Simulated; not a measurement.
Results of a calculation; reference values are marked as such.
Species: Rg0.25+. Configuration: [Ar] 3d10 4s1.75 4p6 4d10 4f14 5s2 5p6 5d10 5f14 6s2 6p6 6d10 7s1 (fractional occupations, a model configuration).

Code: a radial shooting solver on a logarithmic mesh with Libxc functionals. Model: Dirac Kohn-Sham, PBE, spin-unpolarised, spherical densities, finite nucleus; Fermi nuclear charge, rms radius 6.05 fm (estimated from 0.836 A^(1/3) + 0.57 fm).

Energy parts (eV):
total: -1256379.63
kinetic: 1774343.19
electron-nucleus: -3461203.39
Hartree: 449240.36
exchange-correlation: -18759.79

Orbitals (lengths in bohr, moments of r in powers of bohr; <r^-3> diverges for s and p1/2; r(90%) holds 90 % of the orbital's charge):
1s1/2: occ. 2; eigenvalue (eV) -186734.0; <r> 0.009997; r(90%) 0.0190
2s1/2: occ. 2; eigenvalue (eV) -37773.11; <r> 0.04099; r(90%) 0.0662
2p1/2: occ. 2; eigenvalue (eV) -36813.14; <r> 0.03187; r(90%) 0.0559
2p3/2: occ. 4; eigenvalue (eV) -26513.21; <r^-3> 71570; <r> 0.04508; r(90%) 0.0735
3s1/2: occ. 2; eigenvalue (eV) -10095.29; <r> 0.1085; r(90%) 0.162
3p1/2: occ. 2; eigenvalue (eV) -9619.909; <r> 0.1003; r(90%) 0.154
3p3/2: occ. 4; eigenvalue (eV) -7135.637; <r^-3> 19370; <r> 0.1239; r(90%) 0.186
3d3/2: occ. 4; eigenvalue (eV) -6383.123; <r^-3> 3508; <r> 0.1056; r(90%) 0.165
3d5/2: occ. 6; eigenvalue (eV) -5953.484; <r^-3> 2352; <r> 0.1120; r(90%) 0.173
4s1/2: occ. 1.75; eigenvalue (eV) -2868.083; <r> 0.2329; r(90%) 0.334
4p1/2: occ. 2; eigenvalue (eV) -2634.947; <r> 0.2283; r(90%) 0.332
4p3/2: occ. 4; eigenvalue (eV) -1929.118; <r^-3> 5665; <r> 0.2713; r(90%) 0.391
4d3/2: occ. 4; eigenvalue (eV) -1564.492; <r^-3> 1002; <r> 0.2627; r(90%) 0.388
4d5/2: occ. 6; eigenvalue (eV) -1449.198; <r^-3> 648.0; <r> 0.2742; r(90%) 0.403
4f5/2: occ. 6; eigenvalue (eV) -970.6650; <r^-3> 175.9; <r> 0.2535; r(90%) 0.386
4f7/2: occ. 8; eigenvalue (eV) -936.8485; <r^-3> 159.5; <r> 0.2588; r(90%) 0.393
5s1/2: occ. 2; eigenvalue (eV) -733.9680; <r> 0.4615; r(90%) 0.650
5p1/2: occ. 2; eigenvalue (eV) -630.0539; <r> 0.4691; r(90%) 0.665
5p3/2: occ. 4; eigenvalue (eV) -429.2720; <r^-3> 1603; <r> 0.5540; r(90%) 0.784
5d3/2: occ. 4; eigenvalue (eV) -277.2877; <r^-3> 255.4; <r> 0.5870; r(90%) 0.846
5d5/2: occ. 6; eigenvalue (eV) -248.6265; <r^-3> 161.5; <r> 0.6127; r(90%) 0.883
6s1/2: occ. 2; eigenvalue (eV) -128.4415; <r> 0.9512; r(90%) 1.34
6p1/2: occ. 2; eigenvalue (eV) -91.6121; <r> 1.019; r(90%) 1.45
5f5/2: occ. 6; eigenvalue (eV) -70.2983; <r^-3> 31.91; <r> 0.7181; r(90%) 1.08
5f7/2: occ. 8; eigenvalue (eV) -64.3795; <r^-3> 28.38; <r> 0.7356; r(90%) 1.11
6p3/2: occ. 4; eigenvalue (eV) -51.2204; <r^-3> 297.6; <r> 1.259; r(90%) 1.80
6d3/2: occ. 4; eigenvalue (eV) -10.7444; <r^-3> 27.01; <r> 1.727; r(90%) 2.63
7s1/2: occ. 1; eigenvalue (eV) -10.4781; <r> 2.523; r(90%) 3.71
6d5/2: occ. 6; eigenvalue (eV) -7.8983; <r^-3> 15.23; <r> 1.891; r(90%) 2.93

The highest occupied level is 6d5/2 at -7.898 eV. Summed over all electrons, <r^2> = 75.88 bohr^2, which gives a Langevin (diamagnetic) susceptibility term of -60.1 x 10^-6 cm^3/mol.

Run time: the run behind this took 0.15 s (wall time) on one thread (processor not recorded).
